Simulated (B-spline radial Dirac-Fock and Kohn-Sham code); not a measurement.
These are calculated numbers from a radial atomic solver; the model is Dirac-Fock ΔSCF + Breit + QED. Free neutral atoms.

Question: Order these X-ray lines by photon energy, lowest first.
A. At Mζ1
B. Os Mζ1
C. Tm Mγ
D. Cd Lβ6
E. As Lβ3
F. Sr Lγ2

Answer: E (1392.5 eV), B (1486.2 eV), C (1700.5 eV), A (2023.9 eV), F (2202.3 eV), D (3422.2 eV).
